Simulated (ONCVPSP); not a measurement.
# Pseudopotential generation for Hg: ONCV, revPBE, scalar-relativistic.

Input for ONCVPSP 4.0.1:

```
# ATOM AND REFERENCE CONFIGURATION
# atsym  z   nc   nv     iexc    psfile
  Hg 80.00   10    3  -102130      upf
#
#   n    l    f
    1    0    2.00
    2    0    2.00
    2    1    6.00
    3    0    2.00
    3    1    6.00
    3    2   10.00
    4    0    2.00
    4    1    6.00
    4    2   10.00
    4    3   14.00
    5    0    2.00
    5    1    6.00
    5    2   10.00
#
# PSEUDOPOTENTIAL AND OPTIMIZATION
# lmax
    2
#
#   l,   rc,      ep,       ncon, nbas, qcut
    0    1.25    0.00    3    7    8.80
    1    1.35    0.00    3    8   13.00
    2    1.30    0.00    5    8    8.80
#
# LOCAL POTENTIAL
# lloc, lpopt,  rc(5),   dvloc0
    4    5    0.80   -1.00
#
# VANDERBILT-KLEINMAN-BYLANDER PROJECTORs
# l, nproj, debl
    0    3    3.90
    1    2    3.00
    2    2    1.90
#
# MODEL CORE CHARGE
# icmod, fcfact, rcfact
    0    0.00    0.00
#
# LOG DERIVATIVE ANALYSIS
# epsh1, epsh2, depsh
   -7.00    5.00    0.04
#
# OUTPUT GRID
# rlmax, drl
    6.00    0.01
#
# TEST CONFIGURATIONS
# ncnf
    4
# nvcnf
#   n    l    f
    4
    5    0    2.00
    5    1    6.00
    5    2   10.00
    6    0    2.00
#
    4
    5    0    2.00
    5    1    6.00
    5    2   10.00
    6    0    1.00
#
    3
    5    0    2.00
    5    1    6.00
    5    2    9.00
#
    4
    5    0    1.00
    5    1    6.00
    5    2   10.00
    6    0    2.00
#
```

Command:

```bash
oncvpsp.x < Hg.dat > Hg.out
```

Resulting log (shortened: citation, most of the input echo, consistency checks and plot data are left out):

```
ONCVPSP  (Optimized Norm-Conservinng Vanderbilt PSeudopotential)
scalar-relativistic version 4.0.1

#   n    l    f        energy (Ha)
    1    0    2.00    -3.0578864E+03
    2    0    2.00    -5.4252315E+02
    2    1    6.00    -4.6781011E+02
    3    0    2.00    -1.2927759E+02
    3    1    6.00    -1.0769696E+02
    3    2   10.00    -8.5027300E+01
    4    0    2.00    -2.8973613E+01
    4    1    6.00    -2.1900397E+01
    4    2   10.00    -1.3516824E+01
    4    3   14.00    -4.2234137E+00
    5    0    2.00    -5.0448210E+00
    5    1    6.00    -3.1491059E+00
    5    2   10.00    -1.0546684E+00

Reference configufation results
  iterations    22
  all-electron total energy (Ha)   -1.96220295D+04

Begin loop to  construct optimized pseudo wave functions
and semi-local pseudopoentials for all angular momenta

WARNING wellstate: negative energy specified for n= 6 l=  0
WARNING scattering state with energy  0.25000000
WARNING will be used for the first projector

   Wellstate for l =  0  n =  7
     eigenvalue =   0.2500
     asymptotic potential =   0.7500
     half-point radius =  3.1556

   Wellstate for l =  0  n =  8
     eigenvalue =   4.1500
     asymptotic potential =   4.6500
     half-point radius =  2.4456

Calculating optimized projector #   1

 for l=   0

    Fraction of norm inside rc  0.882942
    Optimizing pswf for qcut=   8.78 a_B^-1,  ecut=  38.58 Ha
    Residual kinetic energy error=  3.97D-05 Ha

    Energy error per electron        Cutoff
         Ha          eV             Ha
         0.01000     0.27211       25.89
         0.00100     0.02721       31.67
         0.00010     0.00272       36.23
         0.00001     0.00027       94.67

Calculating optimized projector #   2

 for l=   0

    Fraction of norm inside rc  0.026062
    Optimizing pswf for qcut=   8.78 a_B^-1,  ecut=  38.58 Ha
    Residual kinetic energy error=  1.78D-05 Ha

    Energy error per electron        Cutoff
         Ha          eV             Ha
         0.01000     0.27211       20.99
         0.00100     0.02721       28.89
         0.00010     0.00272       34.58
         0.00001     0.00027       45.18

Calculating optimized projector #   3

 for l=   0

    Fraction of norm inside rc  0.032048
    Optimizing pswf for qcut=   8.78 a_B^-1,  ecut=  38.58 Ha
    Residual kinetic energy error=  9.10D-05 Ha

    Energy error per electron        Cutoff
         Ha          eV             Ha
         0.01000     0.27211       24.73
         0.00100     0.02721       32.43
         0.00010     0.00272       38.40
         0.00001     0.00027       59.94

WARNING wellstate: negative energy specified for n= 6 l=  1
WARNING scattering state with energy  0.25000000
WARNING will be used for the first projector

   Wellstate for l =  1  n =  7
     eigenvalue =   0.2500
     asymptotic potential =   0.7500
     half-point radius =  4.3095

Calculating optimized projector #   1

 for l=   1

    Fraction of norm inside rc  0.827244
    Optimizing pswf for qcut=  13.01 a_B^-1,  ecut=  84.61 Ha
    Residual kinetic energy error=  1.05D-08 Ha

    Energy error per electron        Cutoff
         Ha          eV             Ha
         0.01000     0.27211       40.44
         0.00100     0.02721       51.41
         0.00010     0.00272       60.52
         0.00001     0.00027       67.88

Calculating optimized projector #   2

 for l=   1

    Fraction of norm inside rc  0.029515
    Optimizing pswf for qcut=  13.01 a_B^-1,  ecut=  84.61 Ha
    Residual kinetic energy error=  1.22D-09 Ha

    Energy error per electron        Cutoff
         Ha          eV             Ha
         0.01000     0.27211       27.64
         0.00100     0.02721       42.21
         0.00010     0.00272       53.20
         0.00001     0.00027       62.12

   Wellstate for l =  2  n =  7
     eigenvalue =   0.8453
     asymptotic potential =   1.3453
     half-point radius =  4.2533

Calculating optimized projector #   1

 for l=   2

    Fraction of norm inside rc  0.459781
    Optimizing pswf for qcut=   8.80 a_B^-1,  ecut=  38.69 Ha
    Residual kinetic energy error=  2.04D-04 Ha

    Energy error per electron        Cutoff
         Ha          eV             Ha
         0.01000     0.27211       16.63
         0.00100     0.02721       22.53
         0.00010     0.00272       57.55
         0.00001     0.00027      121.81

Calculating optimized projector #   2

 for l=   2

    Fraction of norm inside rc  0.052238
    Optimizing pswf for qcut=   8.80 a_B^-1,  ecut=  38.69 Ha
    Residual kinetic energy error=  6.97D-05 Ha

    Energy error per electron        Cutoff
         Ha          eV             Ha
         0.01000     0.27211       14.42
         0.00100     0.02721       19.35
         0.00010     0.00272       31.36
         0.00001     0.00027      155.68

Construct Vanderbilt / Kleinmman-Bylander projectors

B matrix Hermiticity error, ll=   0
   1   2   -8.1867E-04
   1   3    1.4148E-03
   2   3    1.6669E-04

  Orthonormal projector coefficients  3.8067E+01  7.4417E+00  1.0162E+00

B matrix Hermiticity error, ll=   1
   1   2   -4.5530E-04

  Orthonormal projector coefficients  2.4090E+01  2.2054E+00

B matrix Hermiticity error, ll=   2
   1   2   -2.0972E-04

  Orthonormal projector coefficients  1.3984E+01  2.5595E+00

Pseudoatom total energy -152.917016

Diagnostic tests using Vanderbilt-Kleinman-Bylander pseudopotentials
  1 or more projectors used as specified by nproj input data

   l    rcore       rmatch      e in        delta e   norm test  slope test

   0   1.2541765   1.2922560  -5.0448210   0.0000488   1.0003544   1.0003714
   0   1.2541765   1.2922560   0.2500000   0.0001971   1.0007030   1.0007030
   0   1.2541765   1.2922560   4.1500000   0.0004606   1.0006639   1.0006639

   1   1.3556027   1.3967617  -3.1491059  -0.0000203   1.0002190   1.0002373
   1   1.3556027   1.3967617   0.2500000   0.0000498   1.0006343   1.0006343

   2   1.3000096   1.3394807  -1.0546684   0.0000083   1.0001336   1.0001631
   2   1.3000096   1.3394807   0.8453316   0.0000171   1.0004464   1.0004464

 Testing for bound ghosts
   n   l    E NL Schr. Eq   E Basis Diag.   E Cutoff

   1   0       -5.044772       -5.044825    167.69

   2   1       -3.149126       -3.149104    165.17

   3   2       -1.054660       -1.048293    203.40

 Testing for highly-localized positive-energy ghosts
       l    <radius>/rc     E Basis Diag.   E Cutoff

       0        0.170826       -2.454108    167.69  WARNING - GHOST(+)

       1        0.503626        7.742057    165.17  WARNING - GHOST(+)

Test configuration 0

   n   l     f        eae           eps        diff
   1   0  2.0000-3057.88636659
   2   0  2.0000 -542.52315118
   2   1  6.0000 -467.81011340
   3   0  2.0000 -129.27759012
   3   1  6.0000 -107.69695859
   3   2 10.0000  -85.02729960
   4   0  2.0000  -28.97361266
   4   1  6.0000  -21.90039746
   4   2 10.0000  -13.51682439
   4   3 14.0000   -4.22341374
   5   0  2.0000   -5.04482102   -5.04477222    4.88D-05
   5   1  6.0000   -3.14910586   -3.14912616   -2.03D-05
   5   2 10.0000   -1.05466844   -1.05466016    8.28D-06

    Total energies and differences
      AE_ref= -1.96220295D+04  AE_tst= -1.96220295D+04  dif=  0.00D+00
      PS_ref= -1.52917016D+02  PS_tst= -1.52917016D+02  dif=  0.00D+00
      PSP excitation error=  0.00D+00

Test configuration 1

   n   l     f        eae           eps        diff
   1   0  2.0000-3057.17858918
   2   0  2.0000 -541.82166255
   2   1  6.0000 -467.10850438
   3   0  2.0000 -128.57507278
   3   1  6.0000 -106.99442490
   3   2 10.0000  -84.32525134
   4   0  2.0000  -28.27030110
   4   1  6.0000  -21.19715480
   4   2 10.0000  -12.81383161
   4   3 14.0000   -3.52039817
   5   0  2.0000   -4.33973286   -4.33901074    7.22D-04
   5   1  6.0000   -2.44181312   -2.44153145    2.82D-04
   5   2 10.0000   -0.36030514   -0.36040385   -9.87D-05
   6   0  2.0000   -0.24697785   -0.24694721    3.06D-05

    Total energies and differences
      AE_ref= -1.96220295D+04  AE_tst= -1.96231101D+04  dif= -1.08D+00
      PS_ref= -1.52917016D+02  PS_tst= -1.53997894D+02  dif= -1.08D+00
      PSP excitation error=  3.37D-04

Test configuration 2

   n   l     f        eae           eps        diff
   1   0  2.0000-3057.51190218
   2   0  2.0000 -542.15231504
   2   1  6.0000 -467.43920429
   3   0  2.0000 -128.90628673
   3   1  6.0000 -107.32564652
   3   2 10.0000  -84.65624843
   4   0  2.0000  -28.60195135
   4   1  6.0000  -21.52878651
   4   2 10.0000  -13.14536811
   4   3 14.0000   -3.85198161
   5   0  2.0000   -4.67265476   -4.67220566    4.49D-04
   5   1  6.0000   -2.77609348   -2.77593041    1.63D-04
   5   2 10.0000   -0.68994236   -0.68999649   -5.41D-05
   6   0  1.0000   -0.53588835   -0.53586171    2.66D-05

    Total energies and differences
      AE_ref= -1.96220295D+04  AE_tst= -1.96227214D+04  dif= -6.92D-01
      PS_ref= -1.52917016D+02  PS_tst= -1.53609143D+02  dif= -6.92D-01
      PSP excitation error=  2.19D-04

Test configuration 3

   n   l     f        eae           eps        diff
   1   0  2.0000-3058.45184659
   2   0  2.0000 -543.09044523
   2   1  6.0000 -468.37741736
   3   0  2.0000 -129.84249705
   3   1  6.0000 -108.26184758
   3   2 10.0000  -85.59265029
   4   0  2.0000  -29.53668462
   4   1  6.0000  -22.46331423
   4   2 10.0000  -14.07963654
   4   3 14.0000   -4.78553511
   5   0  2.0000   -5.59750312   -5.59769715   -1.94D-04
   5   1  6.0000   -3.69208366   -3.69232291   -2.39D-04
   5   2  9.0000   -1.55821205   -1.55833845   -1.26D-04

    Total energies and differences
      AE_ref= -1.96220295D+04  AE_tst= -1.96207269D+04  dif=  1.30D+00
      PS_ref= -1.52917016D+02  PS_tst= -1.51614017D+02  dif=  1.30D+00
      PSP excitation error= -3.61D-04

Test configuration 4

   n   l     f        eae           eps        diff
   1   0  2.0000-3057.84739576
   2   0  2.0000 -542.46189561
   2   1  6.0000 -467.74972957
   3   0  2.0000 -129.20794422
   3   1  6.0000 -107.62736369
   3   2 10.0000  -84.95768363
   4   0  2.0000  -28.90097606
   4   1  6.0000  -21.82698895
   4   2 10.0000  -13.44140709
   4   3 14.0000   -4.14204734
   5   0  1.0000   -4.90008466   -4.90792272   -7.84D-03
   5   1  6.0000   -2.97668185   -2.97964069   -2.96D-03
   5   2 10.0000   -0.82906710   -0.82919688   -1.30D-04
   6   0  2.0000   -0.58699572   -0.58726764   -2.72D-04

    Total energies and differences
      AE_ref= -1.96220295D+04  AE_tst= -1.96185004D+04  dif=  3.53D+00
      PS_ref= -1.52917016D+02  PS_tst= -1.49381077D+02  dif=  3.54D+00
      PSP excitation error= -6.82D-03
```

Note: ghosts flagged at negative energy: s at -66.8 eV; GHOST(+) flagged for p at 210.7 eV. A true bound ghost makes a file unfit for plane-wave use.

The run took about 6.4 s on one core of a shared server CPU.
